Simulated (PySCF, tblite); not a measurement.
The geometries are computed with GFN2-xTB (gas phase). One conformer each, none proved a minimum here. Atom numbers follow the mapped SMILES.

Task: Order the C–P distances, shortest first.
A. C3–P4 in `[CH3:1]/[CH:2]=[CH:3]/[P@@:4]([CH3:5])(=[O:6])[P:7]([CH3:8])[CH3:9]` with C2–C3–P4–C5 -128°, C3–P4–P7–C8 -175°
B. P2–C3 in `[CH3:1][P:2]([CH3:3])[P@@:4]([CH3:5])(=[O:6])[CH:7]1[CH2:8][CH2:9]1` with C1–P2–P4–C5 -176°, P2–P4–C7–C8 -166°
C. P5–C6 in `[CH2:1]=[CH:2][n:3]1[cH:4][p:5][cH:6][n:7]1` with C1–C2–N3–C4 180°
D. P4–C5 in `[CH3:1][P:2]([CH3:3])[P:4]([CH2:5][OH:6])[CH:7]1[CH2:8][CH2:9]1` with C1–P2–P4–C5 -85°, P2–P4–C5–O6 -51°, P4–C5–O6–H 60°, P2–P4–C7–C8 -98°
E. C3–P7 in `[CH2:1]=[CH:2][c:3]1[nH:4][n:5][cH:6][p:7]1` with C1–C2–C3–N4 180°

Result: E (1.745 Å), C (1.766 Å), A (1.806 Å), B (1.849 Å), D (1.881 Å).

- 1.745 Å: aromatic, ends: substituted aromatic carbon; phosphorus bonded to 2 C, in a 5-membered ring
- 1.766 Å: aromatic, ends: phosphorus bonded to 2 C; aromatic CH next to a ring nitrogen, in a 5-membered ring
- 1.806 Å: drawn single, alkene CH carbon to phosphoryl phosphorus
- 1.849 Å: drawn single, three-coordinate phosphorus to sp3 carbon bound to phosphorus
- 1.881 Å: drawn single, three-coordinate phosphorus to carbinol carbon (C–OH)

Task: Order the C–N distances, shortest first.
A. N3–C4 in `[CH3:1][CH2:2][NH:3][CH:4]1[CH2:5][CH2:6]1` with C1–C2–N3–C4 66°, C2–N3–C4–C5 -164°
B. C3–N4 in `[CH2:1]=[CH:2][c:3]1[nH:4][n:5][cH:6][p:7]1` with C1–C2–C3–N4 180°
C. N4–C6 in `[CH3:1]/[CH:2]=[CH:3]\[N:4]([CH3:5])[CH3:6]`
D. C6–N7 in `[CH2:1]=[CH:2][n:3]1[cH:4][p:5][cH:6][n:7]1` with C1–C2–N3–C4 180°
E. C4–N5 in `[CH3:1][NH:2][Si@@H:3]([C:4]#[N:5])[N:6]([SiH3:7])[SiH3:8]` with C1–N2–Si3–C4 52°, N2–Si3–N6–Si7 139°

Result: E (1.145 Å), D (1.301 Å), B (1.355 Å), A (1.429 Å), C (1.448 Å).

- 1.145 Å: drawn triple, cyano carbon to cyano nitrogen
- 1.301 Å: aromatic, aromatic CH next to a ring nitrogen to pyridine-type nitrogen, in a 5-membered ring
- 1.355 Å: aromatic, substituted aromatic carbon to pyrrole-type nitrogen, in a 5-membered ring
- 1.429 Å: drawn single, secondary amine nitrogen to sp3 carbon bound to nitrogen
- 1.448 Å: drawn single, enamine nitrogen to N-methyl carbon

Task: Order these C–P–C angles, narrowest first.
A. C3–P4–C5 in `[CH3:1]/[CH:2]=[CH:3]/[P@@:4]([CH3:5])(=[O:6])[P:7]([CH3:8])[CH3:9]` with C2–C3–P4–C5 -128°, C3–P4–P7–C8 -175°
B. C4–P5–C6 in `[CH2:1]=[CH:2][n:3]1[cH:4][p:5][cH:6][n:7]1` with C1–C2–N3–C4 180°
C. C5–P4–C7 in `[CH3:1][P:2]([CH3:3])[P:4]([CH2:5][OH:6])[CH:7]1[CH2:8][CH2:9]1` with C1–P2–P4–C5 -85°, P2–P4–C5–O6 -51°, P4–C5–O6–H 60°, P2–P4–C7–C8 -98°

Result: B (85.5°), C (96.9°), A (104.5°).

Cost: 7 of the runs behind this (inputs of 12 to 23 atoms) took 0.48 to 42 s of wall time each (median 1.5 s), on one thread of various Arm Neoverse and Intel Xeon processors (where recorded). Some hosts were shared, so the times are rough.
